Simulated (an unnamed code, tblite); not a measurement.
Forces on (LiOMe)2 ring (C₂H₆Li₂O₂) at its r2SCAN-D4/def2-SVP geometry. Charge 0, multiplicity 1.

The xTB rows come from tblite.

GFN1-xTB (tblite), largest force 1.37 eV/Å:

```xyz
12
positions Å, forces eV/Å
Li   -0.079   -0.443   -1.035    0.027    0.132    0.301
O     1.171    0.617   -0.357   -0.429   -0.202    0.144
C     2.349    1.237   -0.717    1.169    0.614   -0.358
Li    0.079    0.444    1.035   -0.027   -0.131   -0.302
O    -1.172   -0.617    0.357    0.429    0.202   -0.144
C    -2.349   -1.237    0.717   -1.169   -0.615    0.358
H     2.255    2.346   -0.804   -0.147   -0.218    0.065
H     2.743    0.894   -1.702   -0.177   -0.045    0.122
H     3.178    1.063    0.009   -0.247   -0.055   -0.025
H    -2.254   -2.346    0.804    0.147    0.218   -0.065
H    -3.178   -1.064   -0.010    0.247    0.056    0.025
H    -2.743   -0.894    1.701    0.177    0.045   -0.122
```

GFN2-xTB (tblite), largest force 1.03 eV/Å:

```
Li 0.008 0.055 0.132
O -0.270 -0.139 0.082
C 0.885 0.423 -0.301
Li -0.008 -0.055 -0.132
O 0.270 0.139 -0.082
C -0.884 -0.424 0.301
H -0.146 -0.390 0.081
H -0.266 0.027 0.338
H -0.399 -0.032 -0.148
H 0.145 0.390 -0.082
H 0.399 0.033 0.148
H 0.266 -0.027 -0.338
```

PBE0-D4/def2-TZVP (unnamed code), largest force 0.41 eV/Å:

```
Li 0.001 0.031 0.080
O 0.085 0.049 -0.018
C 0.351 0.189 -0.105
Li -0.001 -0.031 -0.080
O -0.085 -0.049 0.017
C -0.350 -0.189 0.105
H -0.046 -0.350 0.043
H -0.163 0.065 0.289
H -0.298 0.009 -0.185
H 0.045 0.350 -0.043
H 0.298 -0.009 0.185
H 0.163 -0.065 -0.289
```

Wall-clock times with 12 atoms in the input: PBE0-D4/def2-TZVP single point in the unnamed code, 2.6 s on 4 threads, on Arm Neoverse V1. The hosts were shared with other jobs. The unnamed code was a development build.
